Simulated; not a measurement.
Relaxations of different proposals for one formula. H3Si3 (charge -1). Multiplicity 1 throughout.

Level of theory: PBE/def2-TZVPD, restricted.

|  | start | first stationary point | final structure | point group | ΔE (kcal/mol) |
|---|---|---|---|---|---|
| A | [Si-]#[Si][SiH3] | minimum | same bonds | C3v | 7.7 |
| B | [Si-]1=[SiH][SiH2]1 | minimum | same bonds | Cs | 0.0 |
| C | [SiH]#[Si][SiH2-] | minimum | formed Si–H (bonds: 4 H–Si, 2 Si–Si) | Cs | 12.0 |
| D | [SiH]1=[SiH][SiH-]1 | minimum | lost Si–Si (bonds: 3 H–Si, 2 Si–Si) | C1 | 16.5 |

ΔE is the electronic energy of the final structure above the lowest one found. Bonds are judged by distance (1.2 times the sum of covalent radii, 1.32 for bridging hydrogen, 1.5 where pieces are held stiffly; atoms across a flat four-ring of two O, N, S or halogen bridges, and doubly bridged s-block atoms, are not joined). These are local relaxations, not a global search. Each isomer stands in the conformation that its start led to.
D: The run left the plane of its flat start without a push: numerical noise or an electronic solution of lower symmetry broke it.
